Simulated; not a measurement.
CdMe(CN) (C₂H₃CdN). Total charge 0; triplet. Geometry PBE-D4/def2-SVP, that of the neutral singlet.

```xyz
7

Cd    0.241   -0.488    0.254
C    -0.604    1.218   -0.633
H    -0.058    1.479   -1.560
H    -0.551    2.075    0.067
H    -1.666    1.028   -0.885
C     1.080   -2.179    1.132
N     1.557   -3.134    1.625
```

In the def2 sets Cd takes a core potential; there is no spin–orbit coupling. At PBE0-D4/def2-TZVP a singlet of charge 0 lies 5.64 eV below the triplet at the same geometry.

(1) Estimate the α-spin orbital energies around the gap (eV) with PBE-D4/def2-TZVP, r2SCAN-D4/def2-TZVP, PBE0-D4/def2-TZVP.

## Answers

(1) 
```csv
orbital,PBE-D4/def2-TZVP,r2SCAN-D4/def2-TZVP,PBE0-D4/def2-TZVP
HOMO−5,-11.14,-11.63,-11.09
HOMO−4,-9.23,-9.85,-11.01
HOMO−3,-8.90,-9.21,-10.82
HOMO−2,-8.49,-8.60,-10.79
HOMO−1,-8.48,-8.53,-8.23
HOMO,-2.35,-2.55,-3.87
LUMO,-2.16,-2.10,-1.32
LUMO+1,-2.07,-1.97,-0.49
LUMO+2,0.17,0.51,0.17
LUMO+3,0.26,0.74,1.16
LUMO+4,0.28,0.78,1.60
LUMO+5,1.32,1.85,2.16
β HOMO,-8.01,-8.13,-8.18
β LUMO,-7.81,-7.71,-6.11
```

Wall-clock times with 7 atoms in the input: PBE-D4/def2-TZVP single point, 12 s; PBE0-D4/def2-TZVP single point, 24 s; r2SCAN-D4/def2-TZVP single point, 30 s. They ran on 4 threads of Arm Neoverse V2. Each time covers all that its run computed. The hosts were shared, so the times are rough. The program was a development build.
